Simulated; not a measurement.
[FeH6]4- (FeH₆⁴⁻). The state is a singlet with charge -4. Geometry relaxed at PBE-D4/def2-TZVPD.

Cartesian coordinates in Å:
```
Fe 0.083 -0.120 -0.133
H 0.447 1.065 0.625
H 0.168 -1.538 0.294
H -0.618 -0.187 -1.438
H -0.499 -0.210 1.196
H -1.062 0.771 -0.053
H 1.481 0.220 -0.491
```

A multiply charged anion in the gas phase is held together partly by the finite basis. The restricted singlet is unstable: a solution with broken spin symmetry lies lower. The geometry of the singlet was relaxed on an unsound state (restricted singlet, unstable towards broken spin symmetry). The order of the spin states hangs on the level: the quintet lies 0.99 eV below the singlet at PBE0-D4/def2-TZVPD, but 0.29 eV above it at PBE-D4/def2-TZVPD. The singlet is doubtful at PBE0-D4/def2-TZVPD (restricted singlet, unstable towards broken spin symmetry). The singlet is doubtful at PBE-D4/def2-TZVPD (restricted singlet, unstable towards broken spin symmetry).

**Question.** Estimate the harmonic wavenumbers at RKS PBE-D4/def2-TZVPD (unscaled). Is this a minimum?

**Answer.** 219, 241, 518, 634, 669, 671, 734, 736, 1111, 1646, 1858, 1858, 1938, 1939, 1940 cm⁻¹. Yes, no mode is imaginary beyond noise. Zero-point energy 100.0 kJ/mol. It took 21 s on 4 threads of Arm Neoverse V2 on a shared host.
